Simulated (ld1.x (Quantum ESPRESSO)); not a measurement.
**Pseudopotential generation for Es (Z = 99): PAW, PBE, scalar-relativistic.**

Input for ld1.x (Quantum ESPRESSO) 7.5:

```
&input
   title='Es', zed=99., rel=1, dft='PBE', iswitch=3,
   config='[Rn] 5f11 6d0 7s0 7p0',
   nld=4, rlderiv=3.65, eminld=-3.0, emaxld=5.0, deld=0.02
 /
 &inputp
   pseudotype=3, lpaw=.true., tm=.true., lloc=-1, rcloc=0.95,
   nlcc=.true., new_core_ps=.true., rcore=0.70,
   which_augfun='PSQ', rmatch_augfun=0.95,
   file_pseudopw='Es.UPF', file_wfcaegen='ae.wfc', file_wfcncgen='nc.wfc', file_beta='beta', file_chi='chi', file_wfcusgen='us.wfc'
 /
8
7S  1  0   0.00   0.00  2.50  2.85  0.0
7S  1  0   0.00   1.70  2.50  2.85  0.0
7P  2  1   0.00   0.00  1.20  1.65  0.0
7P  2  1   0.00   1.85  1.20  1.65  0.0
6D  3  2   0.00   0.00  2.45  3.35  0.0
6D  3  2   0.00   1.95  2.45  3.35  0.0
5F  4  3  11.00   0.00  1.00  1.05  0.0
5F  4  3   0.00  -0.70  1.00  1.05  0.0
 &test
   configts(1)='5f11 6d0 7s0 7p0'
 /
```

Command:

```bash
ld1.x < Es.in > Es.out
```

Output (shortened: banner, matrices, multipoles, cross overlaps and the repeated all-electron block are left out):

```
Program LD1 v.7.5
     --------------------------- All-electron run ----------------------------

     Es
     scalar relativistic calculation

     atomic number is 99.00
     dft =PBE   lsd =0 sic =0 latt =0  beta=0.20 tr2=1.0E-14
     Exchange-correlation= PBE
                           (   1   4   3   4   0   0   0)
     mesh =1297 r(mesh) =  99.97100 a.u. xmin = -7.00 dx = 0.01250
     1 Ry =  13.60569312 eV, c = 137.03599908

     n l     nl                  e(Ry)          e(Ha)          e(eV)
     1 0     1S 1( 2.00)    -10245.0108     -5122.5054   -139390.4736
     2 0     2S 1( 2.00)     -1972.2459      -986.1230    -26833.7728
     2 1     2P 1( 6.00)     -1588.6969      -794.3484    -21615.3221
     3 0     3S 1( 2.00)      -510.0707      -255.0354     -6939.8656
     3 1     3P 1( 6.00)      -405.5288      -202.7644     -5517.5005
     4 0     4S 1( 2.00)      -136.0726       -68.0363     -1851.3621
     4 1     4P 1( 6.00)      -102.0811       -51.0405     -1388.8839
     3 2     3D 1(10.00)      -325.7849      -162.8925     -4432.5297
     5 0     5S 1( 2.00)       -31.9050       -15.9525      -434.0895
     5 1     5P 1( 6.00)       -21.0619       -10.5309      -286.5612
     4 2     4D 1(10.00)       -71.7062       -35.8531      -975.6124
     6 0     6S 1( 2.00)        -5.3487        -2.6743       -72.7721
     5 2     5D 1(10.00)       -10.7268        -5.3634      -145.9458
     4 3     4F 1(14.00)       -40.7906       -20.3953      -554.9845
     6 1     6P 1( 6.00)        -2.8703        -1.4352       -39.0526
     5 3     5F 1(11.00)        -1.3983        -0.6991       -19.0247
     6 2     6D 1( 0.00)        -0.9608        -0.4804       -13.0723
     7 0     7S 1( 0.00)        -1.1446        -0.5723       -15.5725
     7 1     7P 1( 0.00)        -0.7333        -0.3667        -9.9774

     final scf error:  2.6E-15 reached in  29 iterations

     Etot =  -67660.642798 Ry,  -33830.321399 Ha, -920569.942412 eV

     Ekin =   82663.631196 Ry,   41331.815598 Ha, 1124695.998479 eV
     Encl = -174047.260066 Ry,  -87023.630033 Ha,-2368033.609349 eV
     Eh   =   24803.436346 Ry,   12401.718173 Ha,  337467.943319 eV
     Exc  =   -1080.450274 Ry,    -540.225137 Ha,  -14700.274861 eV

     normalization and overlap integrals

     s(1S/1S) =  1.000000  <r> =   0.0122  <r2> =    0.0002  r(max) =   0.0070
     s(2S/2S) =  1.000000  <r> =   0.0510  <r2> =    0.0031  r(max) =   0.0431
     s(2P/2P) =  1.000000  <r> =   0.0487  <r2> =    0.0029  r(max) =   0.0375
     s(3S/3S) =  1.000000  <r> =   0.1320  <r2> =    0.0200  r(max) =   0.1215
     s(3P/3P) =  1.000000  <r> =   0.1382  <r2> =    0.0222  r(max) =   0.1262
     s(4S/4S) =  1.000000  <r> =   0.2837  <r2> =    0.0908  r(max) =   0.2705
     s(4P/4P) =  1.000000  <r> =   0.3093  <r2> =    0.1086  r(max) =   0.2952
     s(3D/3D) =  1.000000  <r> =   0.1262  <r2> =    0.0186  r(max) =   0.1046
     s(5S/5S) =  1.000000  <r> =   0.5772  <r2> =    0.3724  r(max) =   0.5515
     s(5P/5P) =  1.000000  <r> =   0.6550  <r2> =    0.4815  r(max) =   0.6172
     s(4D/4D) =  1.000000  <r> =   0.3197  <r2> =    0.1175  r(max) =   0.2952
     s(6S/6S) =  1.000000  <r> =   1.2751  <r2> =    1.8180  r(max) =   1.1675
     s(5D/5D) =  1.000000  <r> =   0.7580  <r2> =    0.6526  r(max) =   0.6907
     s(4F/4F) =  1.000000  <r> =   0.3100  <r2> =    0.1117  r(max) =   0.2541
     s(6P/6P) =  1.000000  <r> =   1.6201  <r2> =    2.9590  r(max) =   1.4260
     s(5F/5F) =  1.000000  <r> =   1.1433  <r2> =    1.6192  r(max) =   0.8436
     s(6D/6D) =  1.000000  <r> =   2.6692  <r2> =    8.2496  r(max) =   2.1274
     s(7S/7S) =  1.000000  <r> =   3.2546  <r2> =   11.7977  r(max) =   2.9078
     s(7P/7P) =  1.000000  <r> =   4.2721  <r2> =   20.3576  r(max) =   3.8763

     ------------------------ End of All-electron run ------------------------

     --------------------- Generating PAW atomic setup --------------------

      Generating local potential from pseudized AE potential:
      Matching radius rcloc =   0.9500

      Local pseudo, rcloc= 0.956 Estimated cut-off energy=    27.23 Ry

      Computing core charge for nlcc:

       r > 0.71 : true rho core
      Core charge pseudized with two Bessel functions
      Integrated core pseudo-charge :  38.17
      Wfc-us  7S rcutus= 2.872  Estimated cut-off energy=     5.34 Ry
      Wfc-us  7S rcutus= 2.872  Estimated cut-off energy=    10.19 Ry
      Wfc-us  7P rcutus= 1.657  Estimated cut-off energy=    33.67 Ry
      Wfc-us  7P rcutus= 1.657  Estimated cut-off energy=    42.80 Ry
      Wfc-us  6D rcutus= 3.336  Estimated cut-off energy=    10.49 Ry
      Wfc-us  6D rcutus= 3.336  Estimated cut-off energy=    10.89 Ry
      Wfc-us  5F rcutus= 1.056  Estimated cut-off energy=   139.15 Ry
      Wfc-us  5F rcutus= 1.056  Estimated cut-off energy=   141.11 Ry

     Required augmentation: PSQ   radius:    0.950000

     Q pseudized with Bessel functions
     Expected ecutrho=     632.2971 due to l1=  3   l2=  3

     Estimated PAW energy =-1159.201887 Ryd

     ------------------- End of pseudopotential generation -------------------

     Computing logarithmic derivative in   3.66435

       Warning: n=2, l=1 expected 0 nodes, found 1
       Setting wfc to zero for this iteration
       (This warning will only be printed once per wavefunction)

     Computing logarithmic derivative in   3.66435
     Computing the partial wave expansion
     R is outside the sphere for l=    0 j= 0.00
     R is outside the sphere for l=    0 j= 0.00
     R is outside the sphere for l=    1 j= 0.00
     R is outside the sphere for l=    1 j= 0.00
     R is outside the sphere for l=    2 j= 0.00
     R is outside the sphere for l=    2 j= 0.00
     R is outside the sphere for l=    3 j= 0.00
     R is outside the sphere for l=    3 j= 0.00

     ---------------------- Testing the pseudopotential ----------------------

     Es
     scalar relativistic calculation

     atomic number is 99.00   valence charge is 13.00
     dft = SLA  PW   PBX  PBC   lsd =0 sic =0 latt =0  beta=0.20 tr2=1.0E-14
     mesh =1297 r(mesh) =  99.97100 xmin = -7.00 dx = 0.01250

     n l     nl             e AE (Ry)        e PS (Ry)    De AE-PS (Ry)
     4 3     5F   1(11.00)       -1.39829       -1.39825       -0.00004
     3 2     6D   1( 0.00)       -0.96080       -0.96080        0.00001
     1 0     7S   1( 0.00)       -1.14456       -1.14456        0.00001
     2 1     7P   1( 0.00)       -0.73333       -0.95332        0.22000  !

     eps = 2.9E-15  iter =  4

     Etot =  -67660.642798 Ry,  -33830.321399 Ha, -920569.942412 eV
     Etotps = -1159.201375 Ry,    -579.600688 Ha,  -15771.738181 eV

     Ekin =     399.332540 Ry,     199.666270 Ha,    5433.195996 eV
     Encl =    -575.187494 Ry,    -287.593747 Ha,   -7825.824526 eV
     Ehrt =      97.103879 Ry,      48.551940 Ha,    1321.165585 eV
     Ecxc =   -1080.450301 Ry,    -540.225151 Ha,  -14700.275236 eV
     (Ecc =    -117.966105 Ry,     -58.983053 Ha,   -1605.010630 eV)

     ---------------------- End of pseudopotential test ----------------------
```

Note: ghost states, extra bound levels that the all-electron valence spectrum of the same l lacks: p at -357.1 eV, s at -341.5 eV, s at -112.6 eV, d at -48.1 eV, p at -38.7 eV. A true bound ghost makes a file unfit for plane-wave use. The 7p radius (1.65 bohr) lies inside the outermost node of the all-electron wave (1.95 bohr), which a nodeless pseudo-wave cannot match soundly.

Generation and configuration tests took about 2.7 s on one core of a shared server CPU.

Transferability test of the new file with ld1.x, input:

```
&input
   title='Es', zed=99., rel=1, dft='PBE', iswitch=2,
   config='[Rn] 5f11 6d0 7s0 7p0'
 /
 &test
   file_pseudo='Es.UPF', nconf=8,
   configts(1)='5f11 6d0 7s0 7p0',
   configts(2)='5f11 6d0 7s2 7p0',
   configts(3)='5f11 6d0 7s1 7p0',
   configts(4)='5f10 6d0 7s0 7p0',
   configts(5)='5f10 6d0 7s2 7p0',
   configts(6)='5f11 6d0 7s0 7p1',
   configts(7)='5f11 6d0.5 7s1.5 7p0',
   configts(8)='5f11 6d0 7s0 7p2'
 /
```

```bash
ld1.x < Es.test.in > Es.test.out
```

Pseudopotential blocks of its output, shortened (energy terms left out; the distinct warnings before each block abridged to one line each):

```
     Warning: n=2, l=1 expected 0 nodes, found 1
     ---------------------- Testing the pseudopotential ----------------------

     n l     nl             e AE (Ry)        e PS (Ry)    De AE-PS (Ry)
     4 3     5F   1(11.00)       -1.39829       -1.39825       -0.00004
     3 2     6D   1( 0.00)       -0.96080       -0.96080        0.00001
     1 0     7S   1( 0.00)       -1.14456       -1.14456        0.00001
     2 1     7P   1( 0.00)       -0.73333       -0.95332        0.22000  !

     eps = 2.9E-15  iter =  4

     Etot =  -67660.642798 Ry,  -33830.321399 Ha, -920569.942416 eV
     Etotps = -1159.201375 Ry,    -579.600688 Ha,  -15771.738181 eV

     ---------------------- End of pseudopotential test ----------------------

          Warning: n=3, l=2 expected 0 nodes, found 1
     ---------------------- Testing the pseudopotential ----------------------

     n l     nl             e AE (Ry)        e PS (Ry)    De AE-PS (Ry)
     4 3     5F   1(11.00)       -0.33286       -0.31773       -0.01514  !
     3 2     6D   1( 0.00)       -0.04597       -0.04597        0.00000
     1 0     7S   1( 2.00)       -0.29459       -0.29288       -0.00171
     2 1     7P   1( 0.00)       -0.06251       -0.06293        0.00042

     eps = 7.3E-15  iter = 38

     Etot =  -67662.049794 Ry,  -33831.024897 Ha, -920589.085576 eV
     Etotps = -1160.605543 Ry,    -580.302772 Ha,  -15790.842856 eV
     dEtot_ae =      -1.406996 Ry
     dEtot_ps =      -1.404168 Ry,   Delta E=      -0.002829 Ry

     ---------------------- End of pseudopotential test ----------------------

          ---------------------- Testing the pseudopotential ----------------------

     n l     nl             e AE (Ry)        e PS (Ry)    De AE-PS (Ry)
     4 3     5F   1(11.00)       -0.82727       -0.81518       -0.01209  !
     3 2     6D   1( 0.00)       -0.46540       -0.46540        0.00000
     1 0     7S   1( 1.00)       -0.69528       -0.69276       -0.00252
     2 1     7P   1( 0.00)       -0.37707       -0.37629       -0.00078

     eps = 3.5E-15  iter = 28

     Etot =  -67661.560071 Ry,  -33830.780036 Ha, -920582.422552 eV
     Etotps = -1160.117708 Ry,    -580.058854 Ha,  -15784.205526 eV
     dEtot_ae =      -0.917273 Ry
     dEtot_ps =      -0.916333 Ry,   Delta E=      -0.000940 Ry

     ---------------------- End of pseudopotential test ----------------------

          ---------------------- Testing the pseudopotential ----------------------

     n l     nl             e AE (Ry)        e PS (Ry)    De AE-PS (Ry)
     4 3     5F   1(10.00)       -2.48922       -2.60468        0.11546  !
     3 2     6D   1( 0.00)       -1.72349       -1.76808        0.04459  !
     1 0     7S   1( 0.00)       -1.78315       -1.81151        0.02836  !
     2 1     7P   1( 0.00)       -1.25099       -1.25099        0.00000

     eps = 1.9E-16  iter =  9

     Etot =  -67658.706263 Ry,  -33829.353131 Ha, -920543.594507 eV
     Etotps = -1157.214872 Ry,    -578.607436 Ha,  -15744.710429 eV
     dEtot_ae =       1.936536 Ry
     dEtot_ps =       1.986503 Ry,   Delta E=      -0.049968 Ry

     ---------------------- End of pseudopotential test ----------------------

          ---------------------- Testing the pseudopotential ----------------------

     n l     nl             e AE (Ry)        e PS (Ry)    De AE-PS (Ry)
     4 3     5F   1(10.00)       -1.24897       -1.31309        0.06411  !
     3 2     6D   1( 0.00)       -0.62194       -0.63596        0.01402  !
     1 0     7S   1( 2.00)       -0.80279       -0.80877        0.00598  !
     2 1     7P   1( 0.00)       -0.43422       -0.43422        0.00000

     eps = 7.9E-15  iter =  9

     Etot =  -67661.270675 Ry,  -33830.635338 Ha, -920578.485122 eV
     Etotps = -1159.810503 Ry,    -579.905252 Ha,  -15780.025790 eV
     dEtot_ae =      -0.627877 Ry
     dEtot_ps =      -0.609128 Ry,   Delta E=      -0.018749 Ry

     ---------------------- End of pseudopotential test ----------------------

          ---------------------- Testing the pseudopotential ----------------------

     n l     nl             e AE (Ry)        e PS (Ry)    De AE-PS (Ry)
     4 3     5F   1(11.00)       -0.95535       -0.95034       -0.00500  !
     3 2     6D   1( 0.00)       -0.55943       -0.55764       -0.00179
     1 0     7S   1( 0.00)       -0.77316       -0.77207       -0.00109
     2 1     7P   1( 1.00)       -0.44397       -0.44367       -0.00031

     eps = 3.6E-15  iter =  9

     Etot =  -67661.236283 Ry,  -33830.618142 Ha, -920578.017192 eV
     Etotps = -1159.794987 Ry,    -579.897494 Ha,  -15779.814685 eV
     dEtot_ae =      -0.593485 Ry
     dEtot_ps =      -0.593612 Ry,   Delta E=       0.000127 Ry

     ---------------------- End of pseudopotential test ----------------------
```

The test run then stopped with an error in new_paw_hamiltonian: “negative rho”.
